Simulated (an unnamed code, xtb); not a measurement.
One start relaxed at several levels (xtb for GFN2-xTB, else the unnamed code in def2-TZVP; the unnamed code runs restricted): ethylmethylamine (intended: SMILES CCNC), all coordinates scaled by 0.88.

```xyz
13

C      0.1707    -1.0604     1.2411
C      0.3484    -0.4593     0.0575
N     -0.5118     0.4716    -0.1038
C     -0.3714     1.0938    -1.2053
H     -0.7209    -1.4010     1.3017
H      0.7890    -1.7825     1.3424
H      0.3069    -0.4388     1.9572
H      1.2623    -0.1302    -0.0096
H      0.2165    -1.0958    -0.6541
H     -0.4508     1.0492     0.5776
H     -1.0278     1.7898    -1.2583
H     -0.5200     0.4780    -1.9262
H      0.5090     1.4854    -1.3204
```
Charge 0, spin multiplicity 1.

Bonds are judged by distance (1.2 times the sum of covalent radii, 1.32 for bridging hydrogen, 1.5 where pieces are held stiffly; atoms across a flat four-ring of two O, N, S or halogen bridges, and doubly bridged s-block atoms, are not joined).

```json
[
 {"level": "GFN2-xTB", "first stationary point": "minimum", "lowering from it (kcal/mol)": "0.0", "final structure": "same bonds", "point group": "C1", "C–C bonds (Å)": "1.522", "C–N bonds (Å)": "1.447 to 1.451", "C–H bonds (Å)": "1.086 to 1.106", "lowest mode (cm⁻¹)": "113", "rough cost (core-s, shared machine)": "-"},
 {"level": "B3LYP (VWN5)-D3(BJ)", "first stationary point": "minimum", "lowering from it (kcal/mol)": "0.0", "final structure": "same bonds", "point group": "C1", "C–C bonds (Å)": "1.521", "C–N bonds (Å)": "1.454 to 1.456", "C–H bonds (Å)": "1.091 to 1.105", "lowest mode (cm⁻¹)": "121", "rough cost (core-s, shared machine)": "500"}
]
```
